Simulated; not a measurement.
# What each rung costs, and what it gives

Saddle point of C3H11ClSi, closed shell (C₃H₁₀Si (C[SiH](C)C) + HCl → C₃H₉ClSi (C[Si](C)(C)Cl) + H₂; bonds formed: Si1–Cl7, H2–H6; bonds broken: Si1–H2, H6–Cl7), PBE0-D4/def2-TZVP structure:

```tsv
atom	x (Å)	y (Å)	z (Å)
Si1	0.1322	0.0315	0.0156
H2	1.6315	-0.8767	-0.2522
C3	-0.5803	-1.6053	-0.5841
C4	-0.2752	1.2920	-1.2805
C5	-0.3703	0.2135	1.7901
H6	1.9751	-0.1364	0.0187
Cl7	2.1706	1.5458	0.6107
H8	-1.6734	-1.5290	-0.5919
H9	-0.3122	-2.4390	0.0698
H10	-0.2598	-1.8489	-1.6006
H11	-0.2683	2.2969	-0.8602
H12	0.4726	1.2640	-2.0759
H13	-1.2512	1.0668	-1.7219
H14	-0.3562	1.2607	2.0899
H15	-1.3664	-0.2141	1.9388
H16	0.3313	-0.3219	2.4338
```

Barriers are electronic and count from the start structure reached by relaxing down the imaginary mode.

Basis: as named in each row; cores frozen in the correlated methods. B3LYP uses VWN-RPA correlation. Extrapolation: Hartree–Fock as exp(−7.88 √X), correlation as X^−2.97.

Times are rough, for one single point on 8 threads of a shared host (Intel Xeon).

The estimate by CCSD(T) at an estimated basis limit (MP2 extrapolated from triple and quadruple zeta, plus CCSD(T) − MP2 in triple zeta) is 1.462 eV.

| method | basis | time (s) | barrier (eV) | method less estimate |
| --- | --- | --- | --- | --- |
| HF | STO-3G | under 1 | 3.060 | 1.598 |
| PBE-D4 | STO-3G | under 1 | 1.947 | 0.485 |
| B3LYP-D4 | 6-31G | 1 | 1.541 | 0.079 |
| SPW92 | def2-SVP | 1 | 1.062 | -0.400 |
| PBE-D4 | def2-SVP | 1 | 1.278 | -0.184 |
| PBE0-D4 | def2-SVP | 2 | 1.415 | -0.047 |
| SPW92 | def2-TZVPP | 2 | 0.996 | -0.467 |
| BLYP-D4 | def2-TZVPP | 2 | 1.335 | -0.127 |
| PBE-D4 | def2-TZVPP | 2 | 1.207 | -0.255 |
| r2SCAN-D4 | def2-TZVPP | 3 | 1.271 | -0.191 |
| B3LYP-D4 | def2-TZVPP | 3 | 1.435 | -0.027 |
| PBE0-D4 | def2-TZVPP | 4 | 1.335 | -0.127 |
| BHLYP-D4 | def2-TZVPP | 4 | 1.576 | 0.114 |
| wB97M-V | def2-SVP | 4 | 1.504 | 0.042 |
| CAM-B3LYP-D4 | def2-TZVPP | 4 | 1.519 | 0.057 |
| r2SCAN0-D4 | def2-TZVPP | 4 | 1.363 | -0.099 |
| B97M-V | def2-TZVPP | 6 | 1.421 | -0.041 |
| PBE-QIDH | def2-TZVPP | 6 | 1.448 | -0.015 |
| RPA on PBE | def2-TZVPP | 6 | 1.633 | 0.170 |
| B2PLYP | def2-TZVPP | 7 | 1.522 | 0.060 |
| wB97X-V | def2-TZVPP | 8 | 1.499 | 0.037 |
| wB97M-V | def2-TZVPP | 8 | 1.422 | -0.041 |
| CCSD(T) | def2-SVP | 10 | 1.886 | 0.423 |
| MP2 | def2-QZVPP | 35 | 1.409 | -0.053 |
| CCSD(T) | def2-TZVPP | 210 | 1.584 | 0.122 |

All methods are single points on the PBE0-D4 structures.

The T1 diagnostic stays at or below 0.011.
